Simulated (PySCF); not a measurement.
Screening by computed properties: pick the candidate that meets the target.

All species are isolated and taken at one optimised geometry, non-relativistic unless stated. Electronic properties by PySCF.

The conformers computed, where there is a choice (atom-mapped SMILES and torsion angles):
- `[CH3:1][CH2:2][Si@@H:3]1[SiH2:4][SiH2:5][Si@@H:6]1[SiH2:7][F:8]`: C1–C2–Si3–Si4 169°, Si5–Si6–Si7–F8 -57°
- `[CH2:1]=[CH:2][c:3]1[p:4][cH:5][cH:6][p:7][c:8]1[CH3:9]`: C1–C2–C3–P4 -2°
- `[CH3:1][CH2:2][P:3]([CH2:4][C:5]#[N:6])[CH:7]1[CH2:8][CH2:9]1`: C1–C2–P3–C4 -173°, C2–P3–C4–C5 -67°, C2–P3–C7–C8 104°
- `[CH2:1]=[N:2][C@@H:3]1[CH2:4][C@H:5]1[NH:6][CH3:7]`: C1–N2–C3–C4 -149°, C4–C5–N6–C7 160°

The conformers of `CC#C[Si@@H]1CC=C(Cl)[C@H]1F` and `FC(F)O[C@@H]1CCC[C@H]1F` aren't listed.

Problem. Wanted: HOMO–LUMO gap between 6.6 eV and 9.7 eV (PBE0/pcSseg-1) and HOMO energy below -7.7 eV (PBE0/pcSseg-1), at GFN2-xTB geometries. Which candidate meets both?
A. `N#CC(C#N)(C)C#N`
B. `c1nncs1`
C. `C=Cc1pccpc1C`
D. `CC#C[Si@@H]1CC=C(Cl)[C@H]1F`
E. `FC(F)O[C@@H]1CCC[C@H]1F`
F. `CC[Si@@H]1[SiH2][SiH2][Si@@H]1[SiH2]F`

Solution. A. Computed values:
```
                              species  HOMO–LUMO gap  HOMO energy
                         C=Cc1pccpc1C        4.18 eV     -6.65 eV
CC[Si@@H]1[SiH2][SiH2][Si@@H]1[SiH2]F        5.93 eV     -7.62 eV
                              c1nncs1        6.40 eV     -7.78 eV
          CC#C[Si@@H]1CC=C(Cl)[C@H]1F        6.88 eV     -7.29 eV
                      N#CC(C#N)(C)C#N        9.60 eV    -10.76 eV
              FC(F)O[C@@H]1CCC[C@H]1F        9.75 eV     -8.68 eV
```

Problem. Wanted: smallest rotational constant below 1 GHz (GFN2-xTB) and dipole moment below 4.4 D (PBE0/pcSseg-1), at GFN2-xTB geometries. Which candidate meets both?
A. `c1nncs1`
B. `C=N[C@@H]1C[C@H]1NC`
C. `CCP(CC#N)C1CC1`
D. `N#CC(C#N)(C#N)C`
E. `CC[Si@@H]1[SiH2][SiH2][Si@@H]1[SiH2]F`

Solution. E. Computed values:
```csv
species,smallest rotational constant,dipole moment
CC[Si@@H]1[SiH2][SiH2][Si@@H]1[SiH2]F,0.465 GHz,1.26 D
CCP(CC#N)C1CC1,0.683 GHz,4.82 D
C=N[C@@H]1C[C@H]1NC,1.342 GHz,1.00 D
N#CC(C#N)(C#N)C,1.575 GHz,3.98 D
c1nncs1,3.468 GHz,3.21 D
```

Cost: 8 timed runs behind this (PBE0/pcSseg-1 NMR shielding; inputs of 7 to 21 atoms) took 5.6 s to 2.1 min of wall time each (median 44 s), on one thread of various AMD EPYC and Arm Neoverse processors (where recorded). Some hosts were shared with other jobs.
